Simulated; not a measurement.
Minus the highest occupied eigenvalue as an estimate of the ionisation energy, Hg40+ to Hg59+. The LB94 potential has the -1/r tail that LDA and GGA lack but no energy functional. Method: Dirac Kohn-Sham, LB94 model potential, spin-unpolarised, spherical densities, finite nucleus; open shells fill j = l - 1/2 first; Fermi nuclear charge, rms radius 5.4648 fm; computed with a radial shooting solver on a logarithmic mesh with Libxc functionals.

species	configuration	HOMO	-e(HOMO) (eV)	<r> (bohr)	IE, NIST (eV)	kind
Hg40+	[Kr] 4d4	4d3/2	1927.3	0.375	1928	theory
Hg41+	[Kr] 4d3	4d3/2	1989.3	0.372	1989	theory
Hg42+	[Kr] 4d2	4d3/2	2051.8	0.370	2052	theory
Hg43+	[Kr] 4d1	4d3/2	2115.1	0.367	2113	theory
Hg44+	[Kr]	4p3/2	2356.7	0.378	2354	theory
Hg45+	[Ar] 3d10 4s2 4p5	4p3/2	2419.1	0.376	2412	theory
Hg46+	[Ar] 3d10 4s2 4p4	4p3/2	2481.9	0.373	2478	theory
Hg47+	[Ar] 3d10 4s2 4p3	4p3/2	2545.3	0.371	2539	theory
Hg48+	[Ar] 3d10 4s2 4p2	4p1/2	2762.0	0.348	2745	theory
Hg49+	[Ar] 3d10 4s2 4p1	4p1/2	2830.1	0.346	2815	theory
Hg50+	[Ar] 3d10 4s2	4s1/2	3007.7	0.349	2981	theory
Hg51+	[Ar] 3d10 4s1	4s1/2	3076.4	0.347	3050	semi-emp.
Hg52+	[Ar] 3d10	3d5/2	5033.2	0.162	5055	theory
Hg53+	[Ar] 3d9	3d5/2	5175.7	0.160	5191	theory
Hg54+	[Ar] 3d8	3d5/2	5319.7	0.159	5335	theory
Hg55+	[Ar] 3d7	3d5/2	5465.2	0.158	5490	theory
Hg56+	[Ar] 3d6	3d5/2	5612.1	0.157	5636	theory
Hg57+	[Ar] 3d5	3d5/2	5760.5	0.156	5780	theory
Hg58+	[Ar] 3d4	3d3/2	6021.3	0.151	6041	theory
Hg59+	[Ar] 3d3	3d3/2	6176.4	0.149	6192	theory

Reference values: NIST Atomic Spectra Database (exp. = measured, semi-emp. = semi-empirical, theory = theoretical value adopted there). Spin polarisation and multiplet splitting are left out.

Beside tabulated values, note that spin-unpolarised runs miss the spin-polarisation part of the exchange energy of open shells.

Timing: 20 timed runs behind this took 0.09 to 0.14 s of wall time each (median 0.11 s), on one thread (processor not recorded).
